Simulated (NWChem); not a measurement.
System: C$_{2}$H$_{6}$AlN; SMILES of its parts N#CC.[AlH3]

NWChem input:

```
start job
memory heap 200 mb stack 900 mb global 1100 mb
geometry units angstroms noautosym nocenter noautoz
  Al     1.878079     0.101332     0.689927
  H      2.316863    -1.439249     0.611696
  H      2.536608     1.114548    -0.364841
  H      1.480228     0.685433     2.129611
  C     -2.360602    -0.242535    -1.157595
  C     -1.038334    -0.135432    -0.582666
  N      0.014745    -0.050062    -0.124506
  H     -2.605748    -1.299965    -1.332316
  H     -2.395369     0.298966    -2.113786
  H     -3.101039     0.190914    -0.470097
end
basis spherical
  * library 6-31g*
end
dft
  xc xpbe96 cpbe96
  iterations 150
end
tddft
  nroots 8
end
task tddft energy
```

NWChem printed, in part:

```
             Northwest Computational Chemistry Package (NWChem) 7.3.0
             --------------------------------------------------------

                             Geometry "geometry" -> ""
                             -------------------------

 Output coordinates in angstroms (scale by  1.889725989 to convert to a.u.)

  No.       Tag          Charge          X              Y              Z
 ---- ---------------- ---------- -------------- -------------- --------------
    1 Al                  13.0000     1.87807900     0.10133200     0.68992700
    2 H                    1.0000     2.31686300    -1.43924900     0.61169600
    3 H                    1.0000     2.53660800     1.11454800    -0.36484100
    4 H                    1.0000     1.48022800     0.68543300     2.12961100
    5 C                    6.0000    -2.36060200    -0.24253500    -1.15759500
    6 C                    6.0000    -1.03833400    -0.13543200    -0.58266600
    7 N                    7.0000     0.01474500    -0.05006200    -0.12450600
    8 H                    1.0000    -2.60574800    -1.29996500    -1.33231600
    9 H                    1.0000    -2.39536900     0.29896600    -2.11378600
   10 H                    1.0000    -3.10103900     0.19091400    -0.47009700

 Effective nuclear repulsion energy (a.u.)     130.8093905192

  pbe96 is a nonlocal functional; adding pw91lda local functional.

                                 NWChem DFT Module
                                 -----------------

 Summary of "ao basis" -> "ao basis" (spherical)
 ------------------------------------------------------------------------------
       Tag                 Description            Shells   Functions and Types
 ---------------- ------------------------------  ------  ---------------------
 Al                          6-31g*                  8       18   4s3p1d
 H                           6-31g*                  2        2   2s
 C                           6-31g*                  6       14   3s2p1d
 N                           6-31g*                  6       14   3s2p1d

[...]

                                NWChem TDDFT Module
                                -------------------

            General Information
            -------------------
           No. of orbitals :     144
            Alpha orbitals :      72
             Beta orbitals :      72
        Alpha frozen cores :       0
         Beta frozen cores :       0
     Alpha frozen virtuals :       0
      Beta frozen virtuals :       0
         Spin multiplicity :       1
    Number of AO functions :      72
        Use of symmetry is : off
      Symmetry adaption is : off
         Schwarz screening :  0.10D-07

              XC Information
              --------------
   PerdewBurkeErnzerhof Exchange Functional   1.00
     Perdew 1991 LDA Correlation Functional   1.00 local
    PerdewBurkeErnz. Correlation Functional   1.00 non-local

             TDDFT Information
             -----------------
          Calculation type : TDDFT
         Wavefunction type : Restricted singlets & triplets
          No. of electrons :      38
           Alpha electrons :      19
            Beta electrons :      19
              No. of roots :       8
          Max subspacesize :    5600
            Max iterations :     100
               Target root :       1
           Target symmetry : none
      Symmetry restriction : off
                 Algorithm : Optimal
        Davidson threshold :  0.10D-03

    8 smallest eigenvalue differences (eV)
--------------------------------------------------------
  No. Spin  Occ  Vir  Irrep   E(Occ)    E(Vir)   E(Diff)
--------------------------------------------------------
    1    1   19   20 a        -0.217    -0.062     4.223
    2    1   19   21 a        -0.217    -0.062     4.223
    3    1   18   20 a        -0.217    -0.062     4.223
    4    1   18   21 a        -0.217    -0.062     4.224
    5    1   19   22 a        -0.217     0.006     6.060
    6    1   18   22 a        -0.217     0.006     6.061
    7    1   17   20 a        -0.298    -0.062     6.425
    8    1   17   21 a        -0.298    -0.062     6.425
--------------------------------------------------------

  Entering Davidson iterations
  Restricted singlet excited states

  Iter   NTrls   NConv    DeltaV     DeltaE      Time
  ----  ------  ------  ---------  ---------  ---------
    1      8       0     0.17E+00   0.10+100        3.9
    2     16       0     0.93E-01   0.81E-02        3.9
    3     32       1     0.20E-01   0.34E-02        6.2
    4     46       1     0.41E-02   0.19E-03        7.5
    5     60       3     0.16E-02   0.84E-05        6.6
    6     70       3     0.61E-03   0.12E-05        4.4
    7     80       6     0.41E-03   0.12E-06        4.2
    8     84       6     0.19E-03   0.45E-07        2.6
    9     88       7     0.12E-03   0.59E-08        2.6
   10     90       8     0.91E-04   0.22E-08        2.2
  ----  ------  ------  ---------  ---------  ---------
  Convergence criterion met

  Ground state a        -376.638924972701 a.u.

  ----------------------------------------------------------------------------
  Root   1 singlet a              0.155196945 a.u.                4.2231 eV
  ----------------------------------------------------------------------------
     Transition Moments    X  0.00025   Y -0.00135   Z -0.00003
     Dipole Oscillator Strength                    0.0000001946
     Electric Quadrupole                           0.0000000000
     Magnetic Dipole                               0.0000001002
     Total Oscillator Strength                     0.0000002948

[...]
```

Level: PBE/6-31G* (spherical d), full TDDFT. The geometry was optimised at PBE0/def2-SVP.
